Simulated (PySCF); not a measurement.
C4H3ClP2.
Numbering: `[Cl:1][c:2]1[cH:3][p:4][cH:5][p:6][cH:7]1`

NICS is the negative of the GIAO shielding at a point without a nucleus: at the ring centre (0) and 1 Å above and below it (1); zz is the component along the ring normal. Level: GIAO PBE0/pcSseg-1 (PySCF, non-relativistic, gas phase) on the GFN2-xTB geometry, one conformer.

Ring bond lengths (Å), with Mayer bond orders in brackets: C2–C3 1.380 (1.39), C3–P4 1.734 (1.32), P4–C5 1.728 (1.32), C5–P6 1.728 (1.32), P6–C7 1.734 (1.32), C7–C2 1.379 (1.39).

Q: Give the NICS values of each ring in ppm.

A: 
| ring | type | NICS(0) | NICS(1), two faces | NICS(1)zz, two faces | rms pucker (Å) | centre to ring atoms, mean (Å) |
| --- | --- | --- | --- | --- | --- | --- |
| C2–C3–P4–C5–P6–C7 | 6-membered ring with 2 P; formal bonds all aromatic | -7.0 | -9.8 / -9.8 | -24.0 / -23.9 | 0.00 | 1.60 |

Q: What can be read from them?

A: 
- C2–C3–P4–C5–P6–C7: mean NICS(1)zz -24.0 ppm, shielded.

Q: And the bond-length index? HOMA takes Krygowski's 1993 parameters.

A: 
- C2–C3–P4–C5–P6–C7: HOMA 0.91; the largest term is that of P6–C7, α(R − Ropt)² = 0.15.

Q: Give the inner angles of the rings and the Hirshfeld charges of the ring atoms.

A: 
- C2–C3–P4–C5–P6–C7: C2 127.6° (+0.029 e), C3 127.5° (-0.116 e), P4 103.0° (+0.132 e), C5 131.6° (-0.172 e), P6 103.0° (+0.132 e), C7 127.4° (-0.116 e); sum 720.0° against 720° for a flat convex ring.

Q: What are the shieldings of the ring atoms and their hydrogens in the same run (means over atoms taken as equivalent)?

A: 
```tsv
atoms	environment	σ isotropic (ppm)
C2	aromatic C–Cl carbon	35.3
C3 (×2)	aromatic CH carbon	25.3
P4 (×2)	phosphorus bonded to 2 C	35.9
C5	aromatic CH carbon	-3.6
H on C3 (×2)	aromatic hydrogen	22.44
H on C5	aromatic hydrogen	21.06
```

The run took 31 s on Arm Neoverse N1, one thread, no GPU, shared host with 64 logical CPUs at a one-minute load of 59, and the process peaked at 0.72 GiB of memory. This is the whole shielding run at PBE0/pcSseg-1, SCF included.
